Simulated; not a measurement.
A set of 12 reactions (ligand exchange), with CCSD(T)/CBS values in kJ/mol:

```csv
reaction,ΔE
`BB` + `[OH][Ga]([Cl])[O][SiH3]` → `B[O][Ga]([Cl])[O][SiH3]` + BH₃,-132.2
`N[SiH2][GeH2][SH]` + H–F → `[F][GeH2][SH]` + `N[SiH3]`,-42.5
`O=CB(O)O` + `CCS` → `CCSB(O)O` + `C=O`,-53.5
`[CH3][AlH][SiH2]CF` + `[SiH3]S` → `[CH3][AlH][SiH2]S[SiH3]` + `CF`,-81.8
`N[SiH2]N[SiH](N)F` + `N[SiH](N)F` → `N[Si@H](F)N[Si@H](N)F` + `N[SiH2]N`,3.5
`[SiH3]CB[AsH2]` + `O[SiH3]` → `[SiH3]O[AsH2]` + `BC[SiH3]`,56.9
`B[Si](C)(N)F` + HCl → `B[Si](C)(F)Cl` + NH₃,-44.2
`CB[SiH](O)I` + `FCS` → `CBSCF` + `O[SiH2]I`,-107.2
`F[SiH]([SiH3])C[SiH3]` + HCl → `F[SiH](Cl)C[SiH3]` + SiH₄,-117.2
`[NH2][Ga]([Br])[Br]` + NH₃ → `[NH2][Ga]([NH2])[Br]` + HBr,89.8
`BCBCC` + NH₃ → `BCBN` + `CC`,-136.7
`O[SiH](O)[NH][GeH3]` + `O[AsH2]` → `O[AsH][GeH3]` + `N[SiH](O)O`,-22.0
```

Isolated molecules relaxed with PBE0-D4/def2-TZVP; ΔE leaves out vibrations. CCSD(T)/CBS adds triple-zeta CCSD(T) − MP2 to the extrapolated MP2 energy (def2 sets, frozen cores). This one scheme is used for every species. Functionals use def2-TZVPP. B3LYP here is the variant with VWN-RPA as its local correlation; programs differ in this. def2 core potentials past Kr. For As, Br, Ga, Ge, I outer-core shells are correlated without core-valence functions, which leaves a few kJ/mol of doubt a bond. Scalar relativity is left out up to krypton. Each species was taken in one conformer, which may not be the lowest. Close contacts that the SMILES don't draw, and that count in the energies: F···Al 2.06 Å in `[CH3][AlH][SiH2]CF`; H···Al 1.98 Å in `[CH3][AlH][SiH2]S[SiH3]`.

Problem. Give the mean, mean absolute and largest difference (level minus CCSD(T)/CBS, kJ/mol) for: PBE-D4, PBE0-D4, B3LYP-D4, ωB97X-V, PBE0, B3LYP, HF/def2-TZVPP, MP2/def2-TZVPP, SCS-MP2/def2-TZVPP, CCSD/def2-TZVPP, MP2/def2-QZVPP, SCS-MP2/def2-QZVPP, MP2/CBS(def2), CCSD/CBS(def2). (Estimate.)

Solution. The program gave:
| level | mean | mean absolute | largest |
| --- | --- | --- | --- |
| PBE-D4 | 2.4 | 7.1 | 19.6 |
| PBE0-D4 | 1.4 | 5.9 | 12.0 |
| B3LYP-D4 | -1.3 | 4.0 | -11.5 |
| ωB97X-V | -0.9 | 3.6 | -14.4 |
| PBE0 | 1.0 | 4.9 | 15.2 |
| B3LYP | -1.9 | 7.6 | -19.0 |
| HF/def2-TZVPP | -5.8 | 13.0 | -38.2 |
| MP2/def2-TZVPP | -3.5 | 4.6 | -10.2 |
| SCS-MP2/def2-TZVPP | -4.1 | 5.9 | -16.3 |
| CCSD/def2-TZVPP | -0.4 | 3.4 | -8.9 |
| MP2/def2-QZVPP | -3.4 | 4.2 | -9.6 |
| SCS-MP2/def2-QZVPP | -4.0 | 5.1 | -14.3 |
| MP2/CBS(def2) | -3.0 | 4.0 | -9.9 |
| CCSD/CBS(def2) | 0.1 | 1.3 | -2.9 |

The largest T1 diagnostic in the set is 0.015, for `C=O` (customary mark 0.02).

CCSD(T)/CBS is a level of theory with its own doubt, and the functionals carry their triple-zeta basis error, so these figures describe this set and don't rank the functionals.

Wall times of runs on species here (2 to 15 atoms): PBE-D4/def2-TZVPP single point (45 runs), 0.2 to 12 s each on 2 to 4 threads, plus one NVIDIA H100 GPU for 6 of the runs; wB97X-V/def2-TZVPP single point (45 runs), 0.4 to 16 s each on 2 to 4 threads, plus one NVIDIA H100 GPU for 6 of the runs; CCSD(T)/def2-TZVPP single point (45 runs), 0.25 s to 14 min each on 2 to 4 threads, plus one NVIDIA H100 GPU for 9 of the runs; PBE0-D4/def2-TZVP vibrational analysis (33 runs), 1.2 s to 3.8 min each on 2 to 4 threads, plus one NVIDIA H100 GPU for one of the runs. They ran on various AMD EPYC, Arm Neoverse and Intel Xeon processors (where recorded). Some hosts and some GPUs were shared, and the program was a development build.
